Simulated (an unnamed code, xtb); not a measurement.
One start relaxed at several levels (xtb for GFN2-xTB, else the unnamed code in def2-TZVPD; correlated levels with the program's default frozen cores; the unnamed code runs restricted): [BH2(OH)2]−, start shape: square pyramidal with the centre at the apex.

```xyz
7

B     -0.1735     0.6141     0.3164
H     -0.3853     1.0770    -0.7561
H     -1.3503     0.4708     0.2523
O     -0.3016    -0.8471     0.8129
H     -0.6014    -1.4825     0.1441
O      0.9569    -0.0564    -0.5024
H      1.8553     0.2240    -0.2671
```
Charge -1, spin multiplicity 1.

MP2 started from a stationary point reached with B3LYP (VWN5)-D3(BJ)/def2-TZVPD. Bonds are judged by distance (1.2 times the sum of covalent radii, 1.32 for bridging hydrogen, 1.5 where pieces are held stiffly; atoms across a flat four-ring of two O, N, S or halogen bridges, and doubly bridged s-block atoms, are not joined).

```csv
level,first stationary point,lowering from it (kcal/mol),final structure,point group,B–O bonds (Å),B–H bonds (Å),O–H bonds (Å),lowest mode (cm⁻¹),"rough cost (core-s, shared machine)"
GFN2-xTB,minimum,0.0,"same bonds, tetrahedral",C2,1.503,1.232,0.958,292,-
B3LYP (VWN5)-D3(BJ),minimum,0.0,"same bonds, tetrahedral",C2,1.503,1.245,0.963,288,90
MP2,minimum,0.0,"same bonds, tetrahedral",C2,1.508,1.241,0.965,285,300 (from a pre-relaxed start)
```
